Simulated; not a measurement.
Reaction (ligand exchange at the Al–O bond): `C[NH][AlH][OH]` + NH₃ → `C[NH][AlH][NH2]` + H₂O

Gas-phase electronic energies from the program, PBE0-D4/def2-TZVP geometries. CBS: MP2 limit from def2 TZ/QZ plus the TZ coupled-cluster correction, frozen cores. This one scheme is used for every species. DFT in def2-TZVPP. One conformer a species, not always the lowest.

Task: Is it downhill or uphill in electronic energy at CCSD(T)/CBS, and by how much? (Best estimate.)

Result: Computed: Uphill: ΔE = +46.8 kJ/mol.

Task: What do these levels give: LDA (SPW92), B97M-V, PBE0-D4, r2SCAN0-D4, ωB97X-V, ωB97M-V, B2PLYP, r2SCANh, CCSD/def2-TZVPP, MP2/def2-QZVPP, HF/CBS(def2), MP2/CBS(def2)? (Best estimate.)

Result: the program gave: LDA (SPW92) 45.7, B97M-V 51.7, PBE0-D4 46.3, r2SCAN0-D4 49.0, ωB97X-V 49.3, ωB97M-V 49.1, B2PLYP 51.9, r2SCANh 50.3, CCSD/def2-TZVPP 49.3, MP2/def2-QZVPP 48.0, HF/CBS(def2) 52.3, MP2/CBS(def2) 47.1 kJ/mol.

Largest T1 diagnostic among the species: 0.011.

In def2-TZVPP, CCSD(T) changes the Hartree–Fock value by −3.7 kJ/mol (the triples alone add −0.3 kJ/mol) and MP2 changes it by −3.3 kJ/mol. Leaving LDA and LC-ωPBE aside and taking each functional with its dispersion term where it has one, the values, not all of them listed here, spread over 6.1 kJ/mol, from revPBE-D4 to B2PLYP. At CCSD(T), def2-SVP lies +4.4 kJ/mol from the extrapolated value and def2-TZVPP +2.3 kJ/mol.

Wall-clock times of runs on species here (3 to 11 atoms): revPBE-D4/def2-TZVPP single point (4 runs), 0.2 to 3.2 s each; PBE0-D4/def2-TZVP vibrational analysis (4 runs), 0.8 s to 3.1 min each. They ran on 2 threads of various AMD EPYC and Arm Neoverse processors (where recorded). Some hosts were shared, so the times are rough. The program was a development build.
